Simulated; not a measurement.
Consider the ligand exchange at a B–C bond: `BOC(F)B[SiH3]` + CH₃OH → `COB[SiH3]` + `BOCF`.

Gas-phase electronic energies from the program, PBE0-D4/def2-TZVP geometries. CCSD(T)/CBS is the MP2 limit (def2-TZVPP, def2-QZVPP) plus CCSD(T) − MP2 in def2-TZVPP, frozen cores. This one scheme is used for every species. Functionals use def2-TZVPP. B3LYP here is the variant with VWN-RPA as its local correlation; programs differ in this. Each species was taken in one conformer, which may not be the lowest.

(1) Is it downhill or uphill in electronic energy at CCSD(T)/CBS, and by how much? (An estimate is asked.)

(2) What do these levels give: PBE-D4, r2SCAN-D4, PBE0-D4, B3LYP-D4, ωB97M-V, B2PLYP, HF/def2-TZVPP, MP2/def2-TZVPP, CCSD/def2-TZVPP, CCSD(T)/def2-TZVPP, MP2/def2-QZVPP, HF/CBS(def2)? (Best estimate.)

Largest T1 diagnostic among the species: 0.014.

Results:

(1) Computed: Downhill: ΔE = -165.9 kJ/mol.

(2) The calculation gave: PBE-D4 -165.0, r2SCAN-D4 -167.5, PBE0-D4 -165.9, B3LYP-D4 -169.2, ωB97M-V -167.0, B2PLYP -173.8, HF/def2-TZVPP -173.6, MP2/def2-TZVPP -172.2, CCSD/def2-TZVPP -168.6, CCSD(T)/def2-TZVPP -169.2, MP2/def2-QZVPP -170.6, HF/CBS(def2) -174.4 kJ/mol.

The D4 term adds +4.6 kJ/mol with B3LYP and +2.7 kJ/mol with PBE0; it sums over pairs of atoms, weighted by their polarisabilities, and B3LYP, whose exchange is more repulsive, gets the larger term.

Wall-clock times of runs on species here (6 to 13 atoms): PBE-D4/def2-TZVPP single point (4 runs), 1.4 to 3.3 s each; r2SCAN-D4/def2-TZVPP single point (4 runs), 2.6 to 7 s each; PBE0-D4/def2-TZVP relaxation (4 runs), 6 to 98 s each; CCSD(T)/def2-TZVPP single point (4 runs), 6.5 s to 19 min each. They ran on 2 to 4 threads of Arm Neoverse V1 or Intel Xeon Platinum 8488C (where recorded). Some hosts were shared, and the program was a development build.
